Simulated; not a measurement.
Input (RI-MP2/def2-QZVPPD): A basis named .json is the Basis Set Exchange file of that set.

Input:
```yaml
crystal:
  periodic: [false, false, false]
  atoms:
    - {symbol: Zn, position_ang: [-0.00000000, -0.00000000, -0.72285354]}
    - {symbol: S, position_ang: [0.00000000, 0.00000000, 1.35535039]}
basis:
  gaussian:
    orbitals: def2-QZVPPD.json
    fitting: {mean_field: def2-universal-jkfit, correlation: def2-QZVPPD-RIFIT.json}
total_charge: 1
magnetization: {spin_polarized: true, initial_magnetization: 1}
correlation: {method: mp2, electrons: outside_noble_gas}
```

Output:

```
WARN dft: RAYON_NUM_THREADS=1 ignored (pool sized by the plan → 1); use --threads N
Functional definition: HF
integrals: 0.13 GiB planned
392 factors; integrals over basis functions are off by at most 1.3e0 eV
499 factors; integrals over basis functions are off by at most 6.6e-1 eV
mean field: 0.50 GiB planned
mean field evaluation 1: about -59185.1655 eV, gradient 2.2e1 eV
mean field evaluation 2: about -59187.0221 eV, gradient 1.2e1 eV
mean field evaluation 4: about -59187.5287 eV, gradient 1.2e0 eV
mean field evaluation 8: about -59187.5389 eV, gradient 1.7e-6 eV
mean field evaluation 16: about -59187.5388 eV, gradient 5.3e-2 eV
mean field evaluation 32: about -59186.6301 eV, gradient 8.6e-1 eV
mean field evaluation 64: about -59186.5769 eV, gradient 9.8e-1 eV
mean field -59187.53892535 eV, -2175.1019367519 hartree, gradient 1.7e-6 eV, S^2 0.766980; 12 other end points of the search recorded, 0 dependent functions left out
14 core orbitals not correlated
reference -59187.53892535 eV, -2175.1019367519 hartree; 9, 8 occupied and 156, 157 virtual orbitals, 499 factors
second order -17.77465698 eV of doubles, -0.00000000 eV of singles
Total energy: -59205.31358233 eV, -2175.7551433478 hartree
```
